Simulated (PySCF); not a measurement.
Job file and geometry (Å, from GFN2-xTB) of an NMR shielding run on C4H12AsBN2, PySCF, GIAO PBE0/pcSseg-1 NMR shielding, non-relativistic, gas phase; density fitting, a coarse starting grid and PySCF grid level 2 are the driver's defaults:

```
$ OMP_NUM_THREADS=1 python probes_run.py task.json out

{"job": {"kind": "nmr", "xc": "PBE0", "basis": "pcSseg-1"}, "charge": 0, "multiplicity": 1}
C     -0.604563     2.146898     0.007055
N     -0.620405     0.913153    -0.148143
B     -0.132214    -0.063434    -1.052510
N     -0.943395    -0.516696    -2.093507
As    -1.910971    -0.046328     2.119140
C      1.266601    -0.725722    -0.775087
C      1.712395    -1.003814     0.640686
C      2.395455     0.056503    -0.149685
H     -0.156496     2.848959    -0.702538
H     -1.064028     2.584177     0.896719
H     -1.864746    -0.156781    -2.270161
H     -0.706234    -1.303892    -2.669881
H     -3.083333     0.407416     1.316921
H     -1.898579    -1.334790     1.373167
H     -2.878187    -0.663619     3.113182
H      1.581095    -1.470319    -1.499956
H      2.241822    -1.924558     0.836548
H      1.051820    -0.696149     1.441079
H      3.400143    -0.126739    -0.501941
H      2.208672     1.086413     0.115877
```

Question: Write the output of this run.

Answer: 
```
coarse grid: 73136 points
cycle   1  E = -2528.8962643303  dE =  8.828e-02  |g| = 8.443e-01  |ddm| = 3.869e+00
cycle   2  E = -2528.8172021299  dE =  7.906e-02  |g| = 9.186e-01  |ddm| = 1.143e+00
cycle   3  E = -2528.9635736876  dE = -1.464e-01  |g| = 2.947e-01  |ddm| = 8.777e-01
cycle   4  E = -2528.9813085025  dE = -1.773e-02  |g| = 7.750e-02  |ddm| = 2.154e-01
cycle   5  E = -2528.9823694933  dE = -1.061e-03  |g| = 1.918e-02  |ddm| = 6.100e-02
cycle   6  E = -2528.9824460216  dE = -7.653e-05  |g| = 4.512e-03  |ddm| = 1.571e-02
cycle   7  E = -2528.9824499030  dE = -3.881e-06  |g| = 1.278e-03  |ddm| = 4.730e-03
final grid: 155568 points
cycle   8  E = -2528.9825496458  dE =  2.132e-07  |g| = 1.720e-03  |ddm| = 3.328e-03
cycle   9  E = -2528.9825489147  dE =  7.311e-07  |g| = 2.490e-03  |ddm| = 3.161e-03
cycle  10  E = -2528.9825503409  dE = -1.426e-06  |g| = 2.669e-04  |ddm| = 1.836e-03
cycle  11  E = -2528.9825503565  dE = -1.562e-08  |g| = 4.633e-05  |ddm| = 2.122e-04
cycle  12  E = -2528.9825503570  dE = -4.502e-10  |g| = 1.118e-05  |ddm| = 4.265e-05
converged SCF energy = -2528.9825503570

GIAO shielding tensors (ppm)
atom      isotropic    diamagn.    paramagn.     s11        s22        s33       span
  0 C       30.394     253.899    -223.505    -54.743      7.597    138.327    193.070
  1 N     -160.046     330.640    -490.686   -501.602   -179.475    200.938    702.539
  2 B       68.330     195.078    -126.748     31.684     62.117    111.188     79.505
  3 N      193.551     317.130    -123.579    147.015    206.319    227.319     80.305
  4 As    1950.691    2875.530    -924.839   1847.752   1974.860   2029.460    181.708
  5 C      186.082     254.055     -67.973    150.417    175.612    232.216     81.799
  6 C      180.985     251.043     -70.058    152.381    176.574    213.999     61.618
  7 C      183.484     254.378     -70.894    156.837    178.132    215.481     58.644
  8 H       23.829      29.888      -6.059     21.766     22.512     27.211      5.445
  9 H       23.996      30.881      -6.885     22.060     23.369     26.559      4.499
 10 H       29.173      31.514      -2.341     23.470     26.156     37.894     14.424
 11 H       28.755      31.423      -2.668     23.190     26.219     36.856     13.666
 12 H       29.785      30.053      -0.268     22.683     25.822     40.850     18.168
 13 H       29.570      30.632      -1.061     22.101     26.099     40.511     18.410
 14 H       29.598      28.319       1.279     21.901     23.056     43.836     21.935
 15 H       31.978      32.921      -0.943     24.829     29.236     41.870     17.041
 16 H       31.102      30.643       0.458     25.130     26.778     41.396     16.266
 17 H       31.062      32.347      -1.285     23.872     27.650     41.665     17.793
 18 H       31.235      30.581       0.653     24.889     26.678     42.137     17.247
 19 H       31.760      33.120      -1.359     24.902     30.103     40.276     15.374
```

Relativistic effects, spin–orbit coupling among them, are left out; they matter for As and for the light atoms bonded to it.

Size and cost of the density-fitted run: 220 basis functions, 53 s wall time on 1 thread of an Arm Neoverse V1, shared host; peak memory 0.98 GiB.
